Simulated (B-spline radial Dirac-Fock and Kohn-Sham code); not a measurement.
## What relativity does to the binding energies of U⁵⁺

System: U⁵⁺, configuration [Rn] 5f1.

Both columns are ΔSCF binding energies of the configuration average from a radial B-spline solver: non-relativistic Hartree-Fock with a point nucleus, and Dirac-Fock with a finite nucleus and the Coulomb interaction alone, averaged over the two j levels with weights 2j+1.

```tsv
shell	Hartree-Fock (eV)	Dirac-Fock (eV)	shift (eV)	shift (%)
1s	101112.4	116393.5	+15281.16	+15.11
2s	17720.0	21932.3	+4212.30	+23.77
2p	17119.2	18566.4	+1447.20	+8.45
3s	4565.9	5646.1	+1080.26	+23.66
3p	4272.9	4684.7	+411.78	+9.64
3d	3731.2	3697.9	-33.39	-0.89
4s	1230.9	1521.0	+290.10	+23.57
4p	1094.8	1198.3	+103.50	+9.45
4d	842.5	827.2	-15.28	-1.81
4f	491.9	451.1	-40.75	-8.28
5s	327.0	394.5	+67.43	+20.62
5p	271.7	290.6	+18.87	+6.95
5d	173.2	164.9	-8.30	-4.79
5f	69.40	60.56	-8.84	-12.74
6s	94.51	108.6	+14.07	+14.88
6p	75.02	77.92	+2.90	+3.86
```

Relativity binds 1s, 2s, 2p, 3s, 3p, 4s, 4p, 5s, 5p, 6s, 6p more strongly, among those listed most of all 2s in relative terms, and 3d, 4d, 4f, 5d, 5f more weakly, because the contracted s and p shells screen the nucleus better.

Values without a named source are computed, but for edge energies of neutral atoms, which are taken from tables.
